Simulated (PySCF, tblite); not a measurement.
Isomers of C7H10Cl (doublet state), one GFN2-xTB conformer each. Single-point energies are computed at B3LYP/pcH-1 (PySCF, gas phase, no added dispersion term), electronic only. GFN2-xTB treats the open shell by occupation alone, and not every SCF solution was tested for stability.

Question: Rank them by B3LYP/pcH-1 energy, lowest first (kJ/mol).
A. `Cl[C@@H]1[C]2CCC[C@@H]1C2` [radical]
B. `[Cl:1][C:2]1[CH2:3][C:4]12[CH2:5][CH2:6][CH2:7][CH2:8]2` (doublet state) with Cl1–C2–C3–C4 119°, C2–C3–C4–C5 111°, C3–C4–C5–C6 159°, C4–C5–C6–C7 -35°
C. `[Cl:1][C@@H:2]1[CH:3][C:4]12[CH2:5][CH2:6][CH2:7][CH2:8]2` (doublet state) with Cl1–C2–C3–C4 -110°, C2–C3–C4–C5 110°, C3–C4–C5–C6 144°, C4–C5–C6–C7 29°
D. `[Cl:1][C@@H:2]1[CH2:3][C@@:4]12[CH:5][CH2:6][CH2:7][CH2:8]2` (doublet state) with Cl1–C2–C3–C4 -109°, C2–C3–C4–C5 -110°, C3–C4–C5–C6 -143°, C4–C5–C6–C7 17°
E. `[Cl:1][C@@H:2]1[CH2:3][C@@:4]12[CH2:5][CH:6][CH2:7][CH2:8]2` (doublet state) with Cl1–C2–C3–C4 -109°, C2–C3–C4–C5 -110°, C3–C4–C5–C6 -120°, C4–C5–C6–C7 -7°

Answer: D (0.0), E (11.3), A (30.9), B (36.8), C (48.0).

Neighbours under 21 kJ/mol apart (Cl[C@@H]1C[C@@]12[CH]CCC2 and Cl[C@@H]1C[C@@]12C[CH]CC2; Cl[C@@H]1C[C@@]12C[CH]CC2 and Cl[C@@H]1[C]2CCC[C@@H]1C2; Cl[C@@H]1[C]2CCC[C@@H]1C2 and Cl[C]1CC12CCCC2; Cl[C]1CC12CCCC2 and Cl[C@@H]1[CH]C12CCCC2) can change places with a better method, another conformer or zero-point energy. GFN2-xTB itself gives, in the same order: 0.0, 20.4, 17.0, 21.3, 49.2. Both levels put the same isomer lowest; measured from each level's own lowest isomer, the values differ by up to 15.5 kJ/mol (Cl[C]1CC12CCCC2: 21.3 against 36.8).

Question: What happens when harmonic zero-point energies from GFN2-xTB frequencies are added?

Answer: 
```tsv
SMILES	ZPE (kJ/mol)	electronic (kJ/mol)	with ZPE (kJ/mol)
Cl[C@@H]1C[C@@]12[CH]CCC2	388.4	0.0	0.0
Cl[C@@H]1C[C@@]12C[CH]CC2	386.4	11.3	9.2
Cl[C@@H]1[C]2CCC[C@@H]1C2	397.4	30.9	39.9
Cl[C]1CC12CCCC2	394.1	36.8	42.5
Cl[C@@H]1[CH]C12CCCC2	390.7	48.0	50.3
```

The zero-point energies span 11.0 kJ/mol. The order is unchanged.

Question: As an exercise, what shares would exp(−E/RT) give at 1000 K from these electronic energies alone (no entropy, no degeneracies)?

Answer: RT = 8.314 kJ/mol: Cl[C@@H]1C[C@@]12[CH]CCC2 77.1 %, Cl[C@@H]1C[C@@]12C[CH]CC2 19.9 %, Cl[C@@H]1[C]2CCC[C@@H]1C2 1.9 %, Cl[C]1CC12CCCC2 0.9 %, Cl[C@@H]1[CH]C12CCCC2 0.2 %.

Wall time of the runs with 18 atoms in the input: PySCF (5 runs), 96 s to 2.4 min each. They ran on one thread of Arm Neoverse V1 or Arm Neoverse V2. Each time covers all that its run computed. The hosts were shared with other jobs.
